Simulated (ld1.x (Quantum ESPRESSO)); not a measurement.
# Pseudopotential generation for caesium: RRKJ, PBE, fully relativistic.

```json
{
  "Element": "caesium (Cs)",
  "Generator": "ld1.x (Quantum ESPRESSO) 7.5",
  "Type": "norm-conserving RRKJ (Kleinman–Bylander form)",
  "Functional": "PBE",
  "Relativity": "fully relativistic",
  "Frozen core": "[Kr] 4d10",
  "Valence charge": "9",
  "Reference configuration": "5s2 5p6 5d0 6s0.75 6p0.25",
  "Partial waves": "5s (bound): rc 1.60 bohr; 5p (bound): rc 3.15 bohr; 5d (bound, empty): rc 4.20 bohr",
  "Local potential": "the d channel",
  "Core correction": "Bessel-smoothed model core, default radius (core density twice the valence density)"
}
```

Open shells are filled in proportion to 2j + 1 (rel_dist='average').

Occupied shells without a wave of their own: 6p, 6s. They enter only through the test configuration that unscreens the potential, and ld1.x also counts them in the model core charge.

All-electron outer shells of the reference configuration (PBE, scalar-relativistic, ld1.x):

```
shell  level (eV)  outermost node (bohr)  outermost maximum (bohr)
   4p     -161.14                   0.36                      0.67
   4d      -74.58                   0.33                      0.72
   5s      -27.06                   0.82                      1.54
   5p      -13.84                   0.89                      1.79
   6s       -2.25                   2.11                      4.74
   6p       -0.90                   2.60                      6.72
   5d       -0.58                   1.06                      3.34
```

(1) Does this generation succeed?

## Answers

(1) No. ld1.x (Quantum ESPRESSO) 7.5 stopped with "compute_chi: n is too large": the Bessel-function wave could not be built (negative determinant in compute_phi), and the routine for χ then failed on it.

Run time: the calculation behind this lasted 0.14 s of wall time on one thread (processor not recorded).
